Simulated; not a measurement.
The input (input.yaml):

```yaml
crystal:
  periodic: [false, false, false]
  atoms:
    - { symbol: Hf, position_ang: [0.0, 0.0, 0.0] }
    - { symbol: Cl, position_ang: [0.0, 0.0, 2.87] }
    - { symbol: F, position_ang: [1.8671, 0.0, -0.6593] }
    - { symbol: Cl, position_ang: [-1.1869, 2.0563, -0.8392] }
    - { symbol: "N", position_ang: [-1.0409, -1.8034, -0.7359] }
    - { symbol: H, position_ang: [-1.5759, -2.4197, -0.0595] }
    - { symbol: H, position_ang: [-1.0055, -2.0526, -1.7656] }
    - { symbol: H, position_ang: [-2.0403, 0.0065, 0.6779] }
    - { symbol: H, position_ang: [-1.6936, 0.0054, 1.7104] }
basis:
  gaussian: { orbitals: def2-SVP }
hamiltonian:
  xc: r2scanh
  dispersion: d4
relax:
  f_tol: 0.15
  max_steps: 25
  restrain:
    - { distance: [0, 7], at: 3.05, k: 30.0 }
    - { distance: [8, 1], at: 2.57, k: 30.0 }
    - { distance: [0, 1], at: 2.52, k: 30.0 }
    - { distance: [8, 7], at: 0.66, k: 30.0 }
output:
  orbitals: {}
```

Command:

```bash
$ dft run input.yaml --threads 4 --pin off --max-ram 5120MiB --backend cpu --events-out ev --progress --plain --runs-dir out
```

Hardware: 4 threads of Arm Neoverse V1, on a shared host.

Question: Roughly how long does this run take, and how much memory?

Answer: 44 s, with a peak of 0.33 GiB, for 11 ionic steps.
